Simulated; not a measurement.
Computed with an electronic-structure code on PBE0-D4/def2-TZVP structures; ΔE is electronic, products minus reactants. CCSD(T)/CBS adds triple-zeta CCSD(T) − MP2 to the extrapolated MP2 energy (def2 sets, frozen cores). For Se outer-core shells are correlated without core-valence functions, which leaves a few kJ/mol of doubt a bond. Scalar relativity is left out up to krypton. One conformer a species, not always the lowest.

`CC(F)[SiH2][SiH3]` + H₂Se → `[SiH3][SiH2][SeH]` + `CCF`  (ligand exchange at the Si–C bond)

```json
{"species": "`CC(F)[SiH2][SiH3]`", "CCSD(T)/def2-TZVPP energy (Eh)": "-759.30994"}
{"species": "H₂Se", "CCSD(T)/def2-TZVPP energy (Eh)": "-2401.31476"}
{"species": "`[SiH3][SiH2][SeH]`", "CCSD(T)/def2-TZVPP energy (Eh)": "-2981.84671"}
{"species": "`CCF`", "CCSD(T)/def2-TZVPP energy (Eh)": "-178.81012"}
```

(1) Work out ΔE.

Largest T1 diagnostic among the species: 0.012.

## Answers

(1) ΔE = (-2981.84671) + (-178.81012) − (-759.30994) − (-2401.31476) = -0.03213 Eh = -84.4 kJ/mol. CCSD(T)/CBS gives -88.2 kJ/mol.

In def2-TZVPP, CCSD(T) changes the Hartree–Fock value by +12.0 kJ/mol (the triples alone add +1.2 kJ/mol) and MP2 changes it by +5.4 kJ/mol. From PBE to PBE0 (25 % exact exchange), in def2-TZVPP and without D4, ΔE moves by −4.4 kJ/mol.

Wall-clock times of runs on species here (3 to 14 atoms): PBE0-D4/def2-TZVPP single point (4 runs), 0.56 to 4.7 s each; CCSD(T)/def2-TZVPP single point (4 runs), 1.4 s to 12 min each. They ran on 2 to 4 threads of various AMD EPYC and Arm Neoverse processors (where recorded). Some hosts were shared with other jobs. The program was a development build.
